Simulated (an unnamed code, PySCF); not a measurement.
Gas-phase reaction R1 → P1, each structure at its B3LYP-D3(BJ)/def2-TZVP stationary point, reached from a drawn start; harmonic modes at that level show minima.
P1, ClGeH7OSi (SMILES [OH][GeH3].[SiH3]Cl) (charge 0, multiplicity 1):
```xyz
11

Si    -1.949    -0.011     0.875
Cl    -1.300    -1.977     0.654
H     -3.011    -0.039     1.901
H     -2.486     0.459    -0.411
H     -0.818     0.808     1.343
O      0.365     0.034    -1.346
Ge     1.963     0.332    -0.578
H      0.105    -0.893    -1.294
H      2.159     1.846    -0.711
H      1.917    -0.106     0.899
H      3.054    -0.452    -1.332
```
R1, ClGeH7OSi (SMILES O[SiH3].[Cl][GeH3]) (charge 0, multiplicity 1):
```json
[
 {"atom": "Cl", "x (Å)": "-0.6322", "y (Å)": "-2.3457", "z (Å)": "0.4163"},
 {"atom": "Ge", "x (Å)": "-2.0890", "y (Å)": "-0.7972", "z (Å)": "-0.1328"},
 {"atom": "H", "x (Å)": "-3.3138", "y (Å)": "-1.5618", "z (Å)": "-0.6477"},
 {"atom": "H", "x (Å)": "-1.4316", "y (Å)": "0.0478", "z (Å)": "-1.2244"},
 {"atom": "H", "x (Å)": "-2.3864", "y (Å)": "-0.0087", "z (Å)": "1.1425"},
 {"atom": "Si", "x (Å)": "1.8489", "y (Å)": "1.0250", "z (Å)": "-0.1570"},
 {"atom": "O", "x (Å)": "0.8522", "y (Å)": "0.4817", "z (Å)": "1.0419"},
 {"atom": "H", "x (Å)": "1.8676", "y (Å)": "2.4967", "z (Å)": "-0.0360"},
 {"atom": "H", "x (Å)": "1.3405", "y (Å)": "0.6444", "z (Å)": "-1.4992"},
 {"atom": "H", "x (Å)": "3.2251", "y (Å)": "0.4894", "z (Å)": "-0.0174"},
 {"atom": "H", "x (Å)": "0.7186", "y (Å)": "-0.4715", "z (Å)": "1.1138"}
]
```

P less R. No zero-point or thermal terms; no spin–orbit coupling. One arrangement of each flexible species, with no search for the lowest. No counterpoise correction.

Cores are frozen in the correlated methods. In cc and def2 sets filled d and f shells under p-block atoms count as core.

Programs: the unnamed code with Gaussian orbitals; PySCF for the D3/D4 terms. All values are computed, each at the level named.

| level | reaction energy (kcal/mol) |
|---|---|
| HF/def2-QZVPPD | 12.79 |
| revPBE-D3(BJ)/def2-TZVPPD | 9.68 |
| r2SCAN/def2-TZVPPD | 10.65 |
| B3LYP-D3(BJ)/def2-TZVPPD | 11.24 |
| PBE0-D3(BJ)/def2-TZVPPD | 10.69 |
| BHLYP/def2-TZVPPD | 12.21 |
| CAM-B3LYP-D4/def2-TZVPPD | 11.38 |
| B2PLYP/def2-TZVPPD | 10.88 |
| MP2/def2-TZVPPD | … |

Question: What belongs in the gaps?

Answer: 
- MP2/def2-TZVPPD, reaction energy (kcal/mol): 9.88
